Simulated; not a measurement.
Program: an electronic-structure code. Geometries: PBE0-D4/def2-TZVP. ΔE: electronic, gas phase. CCSD(T)/CBS adds triple-zeta CCSD(T) − MP2 to the extrapolated MP2 energy (def2 sets, frozen cores). DFT in def2-TZVPP. For Ge outer-core shells are correlated without core-valence functions, which leaves a few kJ/mol of doubt a bond. Scalar relativity is left out up to krypton.

`C#[C][GeH2][SiH3]` → `[SiH3][C]1=[CH][GeH2]1`  (isomerisation)

(1) Is it downhill or uphill in electronic energy at CCSD(T)/CBS, and by how much? (Estimate.)

(2) What do these levels give: r2SCAN-D4, B2PLYP, HF/def2-TZVPP, MP2/def2-TZVPP, SCS-MP2/def2-TZVPP, MP2/CBS(def2)? (An estimate is asked.)

Largest T1 diagnostic among the species: 0.013.

## Answers

(1) The calculation gave: Uphill: ΔE = +11.2 kcal/mol.

(2) The calculation gave: r2SCAN-D4 9.0, B2PLYP 13.0, HF/def2-TZVPP 17.8, MP2/def2-TZVPP 11.7, SCS-MP2/def2-TZVPP 13.5, MP2/CBS(def2) 10.1 kcal/mol.

In def2-TZVPP, CCSD(T) changes the Hartree–Fock value by −5.0 kcal/mol (the triples alone add −1.0 kcal/mol) and MP2 changes it by −6.1 kcal/mol.

Wall times of runs on species here (10 atoms): PBE0-D4/def2-TZVPP single point (2 runs), 2.9 s each; CCSD(T)/def2-TZVPP single point (2 runs), 1.9 to 2 min each. They ran on 4 threads of Arm Neoverse V1. The hosts were shared, so the times are rough. The program was a development build.
